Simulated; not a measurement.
The numbers below are computed, except where a source is named.
Fm3+, configuration [Rn] 5f11. Code: a radial shooting solver on a logarithmic mesh with Libxc functionals. Model: Dirac Kohn-Sham, BLYP, spin-unpolarised, spherical densities, point nucleus; open shells fill j = l - 1/2 first.

Radial electron density D(r) = 4 pi r^2 rho(r):

r (bohr)  D(r) (e/bohr)
0.002786          106.1
0.003269          119.8
0.003806          132.4
0.004431          143.9
0.005199          153.9
0.006053          160.5
0.007103          163.7
0.008269          162.9
0.009704          158.3
0.0113            151.8
0.01326           145.0
0.01543           141.4
0.01811           143.5
0.02108           152.2
0.02474           167.5
0.02881           183.5
0.03353           195.1
0.03935           196.8
0.04581           187.2
0.05376           171.4
0.06259           161.5
0.07345           165.4
0.0855            180.9
0.1003            194.9
0.1168            190.1
0.1371            164.3
0.1596            136.9
0.1858            127.1
0.218             137.5
0.2538            146.6
0.2978            133.0
0.3467            100.9
0.4069            68.82
0.4737            54.36
0.5559            51.76
0.6471            49.46
0.7594            41.80
0.8841            32.41
1.037             24.07
1.208             18.11
1.406             13.12
1.65              8.454
1.921             4.849
2.254             2.269
2.624            0.9146
3.08             0.2817
3.585           0.07219
4.207           0.01265
4.898          0.001745
5.748         0.0001498

D(r) has 4 maxima, at r = 0.00739, 0.0372, 0.105, 0.254 bohr, and minima at 0.0159, 0.0651, 0.183 bohr, inside which lie 2.12, 10.75, 30.19 electrons.

The calculation behind this took 0.31 s on one thread of Arm Neoverse N1. The host was shared with other jobs, which can slow a run.
